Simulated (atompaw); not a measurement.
curium: PAW (atompaw) pseudisation with PBEsol, scalar-relativistic reference atom.

Input for atompaw 4.2.0.5:

```
Cm 96
GGA-PBESOL scalarrelativistic loggrid 2001 logderivrange -6 5 276
7 7 6 5 0 0
7 1 0
6 2 1.5
5 3 6.5
0 0 0
c
c
c
c
c
v
v
c
c
c
c
v
v
c
c
c
v
c
v
3
3.00 2.60 2.85 2.05
n
n
y
3.3
n
y
3.35
n
custom rrkj gramschmidtortho besselshape
bessel
1.85
3.00
3.00
2.90
3.00
3.00
1.60
1.60
PWSCFOUT
UPFDX 0.0125d0 UPFXMIN -7.d0 UPFZMESH 96.d0
END
```

Command:

```bash
atompaw < Cm.input > Cm.log
```

The program printed (summary file):

```
Completed calculations for Cm (AE)

 Exchange-correlation type: GGA, Perdew-Burke-Ernzerhof modified (PBEsol)

 Radial integration grid is logarithmic
 r0 =   7.2470609E-05 h =   6.9571785E-03   n =      2001 rmax =   8.0000000E+01

 Scalar relativistic calculation

 AEatom converged in  37 iterations
   nz     =  96.00
   delta  =       2.593118809183E-15

 All Electron Orbital energies:
  n  l      occupancy      energy
  1  0      2.0000000E+00 -9.4774570E+03
  2  0      2.0000000E+00 -1.8018366E+03
  3  0      2.0000000E+00 -4.6148570E+02
  4  0      2.0000000E+00 -1.2083555E+02
  5  0      2.0000000E+00 -2.7703701E+01
  6  0      2.0000000E+00 -4.2447463E+00
  7  0      2.0000000E+00 -3.5174319E-01
  2  1      6.0000000E+00 -1.4717524E+03
  3  1      6.0000000E+00 -3.7087924E+02
  4  1      6.0000000E+00 -9.1318566E+01
  5  1      6.0000000E+00 -1.8371349E+01
  6  1      6.0000000E+00 -1.9990196E+00
  7  1      0.0000000E+00 -8.2949565E-02
  3  2      1.0000000E+01 -2.9784827E+02
  4  2      1.0000000E+01 -6.3553745E+01
  5  2      1.0000000E+01 -9.0708988E+00
  6  2      1.5000000E+00 -1.8186865E-01
  4  3      1.4000000E+01 -3.4767958E+01
  5  3      6.5000000E+00 -6.3876095E-01

 Total energy
   Total                    :   -62436.27900742323254

 ---
 Completed calculations for Cm (SC)

 Exchange-correlation type: GGA, Perdew-Burke-Ernzerhof modified (PBEsol)

 Radial integration grid is logarithmic
 r0 =   7.2470609E-05 h =   6.9571785E-03   n =      2001 rmax =   8.0000000E+01

 Scalar relativistic calculation

 SCatom converged in   4 iterations
   nz     =  96.00
   delta  =       1.033638420948E-14

 Valence Electron Orbital energies:
  n  l      occupancy      energy
   6  0      2.0000000E+00 -4.2447463E+00
   7  0      2.0000000E+00 -3.5174319E-01
   6  1      6.0000000E+00 -1.9990196E+00
   7  1      0.0000000E+00 -8.2949565E-02
   6  2      1.5000000E+00 -1.8186865E-01
   5  3      6.5000000E+00 -6.3876095E-01

 Total energy
   Total                    :   -62436.27900737570599
   Valence                  :    -1166.21731411445830

 PAW parameters:
       lmax =            3
         rc =    3.0197452301138257
        irc =         1530
   rc_shape =    2.6092633575966686
    rc_vloc =    2.8562616811254853
    rc_core =    2.0596096240093207
   Vloc: truncated form - Vps(r)=A.sin(qr)/r for r<rc
   Projector type: RRKJ pseudization + Gram-Schmidt ortho.
   Bessel compensation charge shape zeroed at   2.6093E+00

 Number of basis functions     8
 No.   n  nodes  l      Energy         Cp coeff         Occ
  1    6    5    0   -0.4244746E+01  0.1000000E+01  0.2000000E+01
  2    7    6    0   -0.3517432E+00  0.6762276E+00  0.2000000E+01
  3    6    4    1   -0.1999020E+01  0.1000000E+01  0.6000000E+01
  4    7    5    1   -0.8294957E-01  0.6691587E+00  0.0000000E+00
  5    6    3    2   -0.1818686E+00  0.1000000E+01  0.1500000E+01
  6  999    4    2    0.3300000E+01 -0.2401716E+03  0.0000000E+00
  7    5    1    3   -0.6387609E+00  0.1000000E+01  0.6500000E+01
  8  999    2    3    0.3350000E+01  0.6278194E+00  0.0000000E+00

 Eigenvalues of overlap operator (in the basis of projectors):
    1        1.46425408E-02
    2        1.83769350E-01
    3        1.96158444E-01
    4        1.97343432E+00
    5        2.88928875E+00
    6        8.39615589E+00
    7        9.26374924E+00
    8        1.38785065E+03

 Orbital leakage outside PAW augmentation regions
   orb  is_core?  %out_of_sphere
   1 0    T           0.00
   2 0    T           0.00
   3 0    T          -0.00
   4 0    T          -0.00
   5 0    T           0.00
   6 0    F           0.18
   7 0    F          69.07
   2 1    T           0.00
   3 1    T           0.00
   4 1    T          -0.00
   5 1    T           0.00
   6 1    F           2.28
   7 1    F          93.84
   3 2    T          -0.00
   4 2    T           0.00
   5 2    T           0.00
   6 2    F          41.24
   4 3    T           0.00
   5 3    F           1.15

 Summary of PAW energies
   Total valence energy     :  -1166.21834693058599
   Smooth energy            :     93.15669600883133
   One center               :  -1259.37504293941743
   Smooth kinetic           :     59.90945568716162
   Vloc energy              :     38.92020621993957
   Smooth exch-corr         :    -16.25549071211605
   One-center xc            :   -988.74702901105218
```

The run took about 21 s on one core of a shared server CPU.
